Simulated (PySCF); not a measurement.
Calculated NMR data

- structure optimised with GFN2-xTB
- NMR shieldings at PBE0/pcSseg-1/GIAO
- run in PySCF
- rapidly exchanging positions averaged, a single conformation, relativity neglected, no solvent model

Shifts are taken against calculated references (same method and geometry level): 1H, 13C against TMS. Splittings of carbon signals by F and P are missing where no couplings were computed. Where no couplings were computed, multiplicities follow the n + 1 count of equivalent neighbours, and m marks all less simple cases (inequivalent or close neighbours, rings, F or P nearby). Shifts are as computed. Against solution values, carbons near 30 ppm lie about +3 ppm off and those near 130 ppm about +5 ppm (rms about the fit 2.1 ppm; single classes can miss by 10 ppm). Of 1328 compounds with measured shifts, 309 miss one by over three times the rms of a fit or turn the order of signals round; such compounds aren't used in these exercises. Signals without a measured value on file couldn't be tested in this way; 1H shifts scatter by 0.2 ppm about their fit, and single ones miss by 0.5 ppm.

**1.** SMILES C1CC1C1C[SiH2]C1, C6H12Si. 1H NMR (400 MHz, computed): δ 4.69 (m, 1H), 4.62 (m, 1H), 1.71 (m, 2H), 1.40 (m, 2H), 1.38 (m, 1H), 0.70 (m, 1H), 0.48 (m, 2H), 0.07 (m, 2H). 13C{1H} NMR (computed): δ 42.1 (CH), 26.1 (CH), 17.5 (CH2), 6.4 (CH2).

**2.** SMILES CC(C)O/C=C/F, C5H9FO. 1H NMR (400 MHz, computed): δ 7.14 (m, 1H), 6.82 (m, 1H), 3.75 (sept, 1H), 1.27 (d, 6H). 13C{1H} NMR (computed): δ 144.6, 143.6, 72.9, 22.5.

**3.** `C/C=C(/CF)OC`, C5H9FO. 1H NMR (400 MHz, computed): δ 5.13 (m, 2H), 5.05 (m, 1H), 4.00 (s, 3H), 1.83 (d, 3H). 13C{1H} NMR (computed): δ 158.5 (C), 118.0 (CH), 84.7 (CH2), 57.2 (CH3), 13.2 (CH3).

Time and hardware: 3 timed runs behind this (PBE0/pcSseg-1 NMR shielding; inputs of 16 to 19 atoms) took 30 to 52 s of wall time each, on one thread of Arm Neoverse N1 or Arm Neoverse V1 (where recorded). Some hosts were shared with other jobs, which can slow a run.
